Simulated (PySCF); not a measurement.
C3H4ClFSi, SMILES FC1[SiH2]CC=1Cl. Heavy atoms are numbered as in [F:1][C:2]1=[C:3]([Cl:4])[CH2:5][SiH2:6]1. Hydrogens are named by the atom that carries them.

Geometry: ωB97X-D3(BJ)/def2-SVP. The structure was generated by enumeration, and PubChem lists no compound with its InChIKey, so it may never have been made.

Calculation: PBE/def2-TZVP in PySCF.

ESP charges are fitted to the potential on shells at 1.4 to 2.0 van der Waals radii. Atomic charges (e), one atom of each kind:

```csv
atom,ESP fit,Löwdin,Mulliken,meta-Löwdin,IAO
F1,-0.12,0.22,-0.14,-0.21,___
C2,0.03,-0.38,0.06,0.02,___
C3,0.08,-0.51,0.06,-0.04,-0.07
Cl4,-0.06,0.42,-0.08,-0.02,___
C5 (CH2),-0.51,-0.31,-0.28,-0.43,-0.53
Si6 (SiH2),0.37,0.33,0.16,0.57,0.73
H on C5,0.18,0.14,0.12,0.13,0.16
H on Si6,-0.07,-0.02,-0.01,-0.08,___
```

Problem. What belongs in the gaps? (The exact figures need the calculation; the answer reports its results.)

Solution. 
- F1, IAO: -0.22
- C2, IAO: -0.01
- Cl4, IAO: 0.00
- H on Si6, IAO: -0.11

Computed Mayer and Wiberg (Löwdin basis) orders of the bonds:
```
bond    Mayer  Wiberg
------  -----  ------
F1–C2    1.13    1.82
C2–C3    1.59    1.84
C3–Cl4   1.11    1.76
C3–C5    0.98    1.22
C2–Si6   1.09    1.08
C5–Si6   0.97    1.05
```
